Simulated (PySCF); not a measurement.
# Gas-phase acidity of methyltrifluorosilane

Parent: methyltrifluorosilane, `C[Si](F)(F)F` (CH3F3Si). Optimised structure (Å), atoms numbered from 1:
```
C     0.9993   -0.0577   -0.0724
Si   -0.8235    0.0534    0.0502
F    -1.5558   -0.9026   -1.0208
F    -1.3652    1.5476   -0.2160
F    -1.3680   -0.3778    1.5042
H     1.3318   -1.0880    0.1218
H     1.4716    0.6095    0.6634
H     1.3317    0.2359   -1.0788
```

Level of theory: ωB97X-D3(BJ)/ma-def2-TZVP single points in PySCF, grid level 2; every species was optimised with PBE0-D3(BJ)/ma-def2-SVP. ωB97X-D3(BJ) is ωB97X-V with D3(BJ) in place of VV10. Zero-point and thermal terms (298.15 K, 1 bar) come from unscaled PBE0-D3(BJ)/ma-def2-SVP harmonic frequencies, with soft modes damped to free rotors in the entropy.

```tsv
site	product	ΔH(acid) / kcal/mol	ΔG(acid) / kcal/mol
C1 (methyl carbon)	[CH2-][Si](F)(F)F	375.7	367.3
```

ΔH and ΔG refer to AH → A⁻ + H⁺ in the gas phase. Sites whose products fell apart, merged with another or lost in a GFN2-xTB screen aren't listed.

Measured values (NIST Chemistry WebBook, evaluated or the median of agreeing entries): deprotonation enthalpy (ΔH) 1548 kJ/mol (computed 1572, difference 23); gas-phase acidity (ΔG) 1515 kJ/mol (computed 1537, difference 22).

Differences come from unrounded values, so a last digit can differ from that of the printed terms.

The PySCF run behind this (8 atoms in its input) took 3.6 min of wall time on one thread of Arm Neoverse V2, with a peak memory of 0.65 GiB. The host was shared with other jobs.
